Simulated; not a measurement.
```yaml
crystal:
  periodic: [false, false, false]
  atoms:
    - {symbol: Cl, position_ang: [-1.447354, -2.635838, 0.960116]}
    - {symbol: Al, position_ang: [-0.491402, -0.910316, 0.323989]}
    - {symbol: C, position_ang: [0.753287, 0.128824, -0.543046]}
    - {symbol: C, position_ang: [-0.163060, 0.889878, 0.144257]}
    - {symbol: H, position_ang: [1.591241, 0.487393, -1.138353]}
    - {symbol: H, position_ang: [-0.200611, 1.976059, 0.206938]}
basis:
  gaussian: {orbitals: aug-cc-pVTZ}
hamiltonian: {xc: {name: HF}}
correlation: {method: mp2, frozen_orbitals: {Cl: 9}}
output: {forces: true}
```

```sh
$ dft run in.yaml --threads 2 --pin off --events-out ev --progress --plain --max-ram 4352MiB
```

Output, abridged:

```
Functional definition: HF
Error: "frozen_orbitals" has no count for Al
```

**Question.** Something in this input is off. What?

**Answer.** Frozen orbitals are typed for one element alone, and the program wants a count for each. The input was rejected before any iteration.
